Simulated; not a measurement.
A set of 12 reactions (ligand exchange), with CCSD(T)/CBS values in kJ/mol:

```json
{"reaction": "`C#[C][GeH2][GaH2]` + CH₃OH → `C[O][GeH2][GaH2]` + `C#C`", "ΔE": "1.4"}
{"reaction": "`C=[CH][GeH]([Cl])[Cl]` + NH₃ → `[NH2][GeH]([Cl])[Cl]` + `C=C`", "ΔE": "-10.1"}
{"reaction": "`OB(S)O[SiH3]` + HCl → `OB(Cl)O[SiH3]` + H₂S", "ΔE": "-31.1"}
{"reaction": "`[Cl][Ge]([Cl])([Cl])[c]1ccccc1` + `OCC(F)(F)F` → `FC(F)(F)C[O][Ge]([Cl])([Cl])[Cl]` + `c1ccccc1`", "ΔE": "-19.0"}
{"reaction": "`[OH][Hf]([OH])([OH])[SeH]` + `N=C=O` → `O=C=[N][Hf]([OH])([OH])[OH]` + H₂Se", "ΔE": "-34.0"}
{"reaction": "`OB(S)O[SiH3]` + CH₃OH → `COB(O)S` + `O[SiH3]`", "ΔE": "-8.1"}
{"reaction": "`O[SiH2]C[SiH2]F` + `CO[SiH](O)O` → `CO[SiH](O)O[SiH2]O` + `C[SiH2]F`", "ΔE": "-126.8"}
{"reaction": "`[CH3][AlH][SiH](O)F` + `[SiH3]N[SiH3]` → `[CH3][AlH][N]([SiH3])[SiH3]` + `O[SiH2]F`", "ΔE": "-131.6"}
{"reaction": "`[F][SnH]([Cl])[SeH]` + HCl → `[F][SnH]([Cl])[Cl]` + H₂Se", "ΔE": "-1.8"}
{"reaction": "`OC(Cl)C[SiH3]` + `C[NH][AlH][OH]` → `C[NH][AlH][O][SiH3]` + `CC(O)Cl`", "ΔE": "-120.5"}
{"reaction": "`[F][SnH]([Cl])[SeH]` + CH₃NH₂ → `C[NH][SnH]([F])[Cl]` + H₂Se", "ΔE": "72.7"}
{"reaction": "`OC(Cl)C[SiH3]` + `O[Si](F)(F)O[SiH3]` → `F[Si](F)(O[SiH3])O[SiH3]` + `CC(O)Cl`", "ΔE": "-111.4"}
```

Isolated molecules relaxed with PBE0-D4/def2-TZVP; ΔE leaves out vibrations. CCSD(T)/CBS adds triple-zeta CCSD(T) − MP2 to the extrapolated MP2 energy (def2 sets, frozen cores). This one scheme is used for every species. Functionals use def2-TZVPP. B3LYP here is the variant with VWN-RPA as its local correlation; programs differ in this. def2 core potentials past Kr. For Ga, Ge, Hf, Se, Sn outer-core shells are correlated without core-valence functions, which leaves a few kJ/mol of doubt a bond. Scalar relativity is left out up to krypton. One conformer a species, not always the lowest.

(1) Give the mean, mean absolute and largest difference (level minus CCSD(T)/CBS, kJ/mol) for: PBE-D4, r2SCAN-D4, PBE0-D4, ωB97X-V, ωB97M-V, PBE, PBE0, B3LYP, HF/def2-TZVPP, MP2/def2-TZVPP, SCS-MP2/def2-TZVPP, CCSD(T)/def2-TZVPP, HF/def2-QZVPP, HF/CBS(def2). (Best estimate.)

The largest T1 diagnostic in the set is 0.018, for `N=C=O` (customary mark 0.02).

CCSD(T)/CBS is a level of theory with its own doubt, and the functionals carry their triple-zeta basis error, so these figures describe this set and don't rank the functionals.

## Answers

(1) The calculation gave: 
```csv
level,mean,mean absolute,largest
PBE-D4,7.1,7.2,22.5
r2SCAN-D4,-0.4,2.2,-5.0
PBE0-D4,4.9,5.0,15.7
ωB97X-V,-1.8,3.3,7.5
ωB97M-V,-1.2,2.3,-5.0
PBE,6.8,7.2,28.7
PBE0,4.6,5.5,21.1
B3LYP,-2.3,5.9,16.0
HF/def2-TZVPP,-11.8,13.9,-30.2
MP2/def2-TZVPP,-1.0,2.8,-12.5
SCS-MP2/def2-TZVPP,-3.9,4.1,-8.8
CCSD(T)/def2-TZVPP,-1.8,1.9,-6.7
HF/def2-QZVPP,-12.9,14.9,-32.2
HF/CBS(def2),-13.1,15.0,-32.5
```

Wall-clock times of runs on species here (2 to 15 atoms): PBE-D4/def2-TZVPP single point (40 runs), 0.2 to 14 s each on 2 to 4 threads, plus one NVIDIA H100 GPU for 5 of the runs; B97M-V/def2-TZVPP single point (34 runs), 0.55 to 19 s each on 2 to 4 threads, plus one NVIDIA H100 GPU for 2 of the runs; MP2/def2-QZVPP single point (30 runs), 3.9 to 39 s each on 2 to 4 threads, plus one NVIDIA H100 GPU for 5 of the runs; PBE0-D4/def2-TZVP vibrational analysis (33 runs), 1.5 s to 4.1 min each on 2 to 4 threads, plus one NVIDIA H100 GPU for 2 of the runs. They ran on various AMD EPYC, Arm Neoverse and Intel Xeon processors (where recorded). Some hosts and some GPUs were shared, so the times are rough. The program was a development build.
